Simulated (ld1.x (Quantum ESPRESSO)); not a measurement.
## titanium (Ti): excitation energies, all-electron against TM semilocal

Ti (Z = 22), norm-conserving Troullier–Martins (semilocal form), made with ld1.x (Quantum ESPRESSO) 7.5 (PBE, scalar-relativistic). Core [Ne], reference 3s2 3p6 3d2 4s1 4p0 (charge +1). Waves: 3s (bound): rc 1.65 bohr; 3p (bound): rc 1.80 bohr; 3d (bound): rc 2.60 bohr. Local part: the d channel. Core correction: Bessel-smoothed model core, default radius (core density twice the valence density).

Occupied shells without a wave of their own: 4s. They enter only through the test configuration that unscreens the potential, and ld1.x also counts them in the model core charge.

Energies are relative to the spin-unpolarised reference configuration 3s2 3p6 3d2 4s1 4p0; without spin polarisation the order of configurations can differ from experiment.

ld1.x takes every shell without a wave as core, so the model core holds the 4s electrons as well and exchange and correlation see them twice. This cancels in the reference configuration, but the file is broken for other ones, and its errors say nothing about a proper core correction.

| valence configuration | charge | ΔE all-electron (eV) | error AE − PS (meV) |
| --- | --- | --- | --- |
| 3s2 3p6 3d2 4s2 4p0 | 0 | -7.347 | +560 |
| 3s2 3p6 3d2 4s0 4p0 | +2 | 13.572 | -1330 |
| 3s2 3p6 3d1 4s0 4p0 | +3 | 40.521 | -1871 |
| 3s2 3p6 3d2 4s0 4p1 | +1 | 3.776 | -972 |
| 3s2 3p5 3d2 4s2 4p0 | +1 | 38.210 | +1139 |
| 3s2 3p6 3d0 4s0 4p0 | +4 | 83.806 | -1202 |
| 3s2 3p6 3d2 4s1 4p1 | 0 | -4.271 | -105 |

Levels in the configuration 3s2 3p5 3d2 4s2 4p0:

```json
{"level": "3s", "all-electron (eV)": "-76.903", "pseudo (eV)": "-76.404"}
{"level": "3p", "all-electron (eV)": "-52.817", "pseudo (eV)": "-52.247"}
{"level": "3d", "all-electron (eV)": "-16.867", "pseudo (eV)": "-15.809"}
{"level": "4s", "all-electron (eV)": "-12.117", "pseudo (eV)": "-13.026"}
```

These tests converged, but a pseudo level misses the all-electron one widely, so the file describes the atom poorly there or has found another state: 3s2 3p6 3d1 4s0 4p0: empty 4s by 2.8 eV; 3s2 3p6 3d0 4s0 4p0: empty 4s by 3.8 eV.

The potential misses its own reference levels by up to 0.9 eV.

Timing: the calculation behind this took 1 s (wall time) on one thread (processor not recorded).
